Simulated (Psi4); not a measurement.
Input for Psi4:
```
memory 2 GB

molecule mol {
0 1
B     0.086691    0.207669    0.075635
Cl   -0.210445   -0.383211    1.699327
O     0.615222    1.431043   -0.128550
H     0.818474    1.956229    0.645136
O    -0.244043   -0.629222   -0.907737
C    -0.083110   -0.341222   -2.285902
H     0.574232   -1.098895   -2.714317
H    -1.064089   -0.398602   -2.759286
H     0.344724    0.650268   -2.432555
}

set {
  basis pcseg-1
  reference rks
}

energy('pbe0')
print_variables()
```

### Question
Estimate the number of basis functions that PBE0/pcseg-1 (Psi4) returns for this input.

### Answer
94

### Question
Predict the dipole moment from PBE0/pcseg-1.

### Answer
2.42 D

### Question
Predict the nuclear repulsion energy from PBE0/pcseg-1.

### Answer
212.7020 Eh

### Question
Give the total energy at the level PBE0/pcseg-1.

### Answer
-675.6953 Eh
